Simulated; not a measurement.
The gradient vanishes at this geometry of [TiH2(OH)]+.

```xyz
5

Ti    -0.5287     0.0000    -0.0891
H     -1.4834     0.0000     1.2974
H     -1.1649     0.0000    -1.6363
O      1.2039     0.0000    -0.0923
H      1.9731     0.0000     0.5204
```
Charge +1, spin multiplicity 1.

Task: Minimum or saddle, according to PBE/def2-TZVP, restricted?

Result: First-order saddle, 485i cm⁻¹. Vibrational wavenumbers (cm⁻¹): 485i, 413, 530, 581, 755, 909 (the lowest ones). The lowest imaginary mode moves mainly H2, H3. Stepping along it and relaxing lowers the energy by 45.2 kJ/mol: the bonds are kept, in a shape that is pyramidal, angles summing to 301° (that point against this one: sorted bond angles differing by up to 31°), and the point group is then Cs (minimum).
